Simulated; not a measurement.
Reactions of `CC[Si](F)(F)Cl`.

Calculated with an electronic-structure code (gas phase, PBE0-D4/def2-TZVP geometries, no zero-point term in ΔE). CCSD(T)/CBS is the MP2 limit (def2-TZVPP, def2-QZVPP) plus CCSD(T) − MP2 in def2-TZVPP, frozen cores. This one scheme is used for every species, atoms too. DFT in def2-TZVPP. Open shells (•) are unrestricted, without spin–orbit coupling. Spin–orbit coupling would lower the free atoms: a little for C, Cl, F, Si. def2 core potentials past Kr. Bonds to Ge, Sn are less sure, by a few kJ/mol each and by 10 to 20 or more in all where they break to atoms, as the def2 sets lack core-valence functions. Scalar relativity is left out up to krypton. Each species was taken in one conformer, which may not be the lowest.

```
                                                                                     reaction  B2PLYP (kJ/mol)  CCSD(T)/CBS(def2) (kJ/mol)
                                           `CC[Si](F)(F)Cl` + HCl → `F[Si](F)(Cl)Cl` + ethane              -87                         -83
                                  `CC[Si](F)(F)Cl` + silanol → `F[Si](F)(Cl)O[SiH3]` + ethane             -128                        -124
                                              `CC[Si](F)(F)Cl` → `F[C@@H]([SiH3])[C@@H](F)Cl`              640                         648
`CC[Si](F)(F)Cl` + `[F][GeH]([Cl])[O][SiH3]` → `F[Si](F)(Cl)O[SiH3]` + `C[CH2][GeH]([F])[Cl]`              -64                         -68
                                               `CC[Si](F)(F)Cl` + H–F → `CC[Si](F)(F)F` + HCl              -58                         -51
                                                    `CC[Si](F)(F)Cl` → `C[C@H](F)[Si@H](F)Cl`              254                         258
                  `CC[Si](F)(F)Cl` + `C[CH2][Sn][Cl]` → `F[Si](F)(Cl)Cl` + `C[CH2][Sn][CH2]C`              102                          94
                                            `CC[Si](F)(F)Cl` → 2 C• + Cl• + 2 F• + 5 H• + Si•             4393                        4456
                                                `CC[Si](F)(F)Cl` + H₂ → `C[Si](F)(F)Cl` + CH₄              -86                         -79
                                                         `CC[Si](F)(F)Cl` → `F[Si]F` + `CCCl`              299                         312
```

Largest T1 diagnostic: 0.015, for `F[Si]F`.

Wall times of runs on species here (2 to 15 atoms): PBE0-D4/def2-TZVPP single point (19 runs), 0.05 to 6 s each on 2 to 4 threads, plus one NVIDIA H100 GPU for one of the runs; CCSD(T)/def2-TZVPP single point (19 runs), 0.1 s to 6.2 min each on 2 to 4 threads, plus one NVIDIA H100 GPU for 3 of the runs; PBE0-D4/def2-TZVP relaxation (19 runs), 0.15 to 57 s each on 2 to 4 threads, plus one NVIDIA H100 GPU for 3 of the runs; PBE0-D4/def2-TZVP vibrational analysis (15 runs), 0.15 s to 3.8 min each on 2 to 4 threads, plus one NVIDIA H100 GPU for one of the runs. They ran on various AMD EPYC, Arm Neoverse and Intel Xeon processors (where recorded). Some hosts and some GPUs were shared, and the program was a development build.
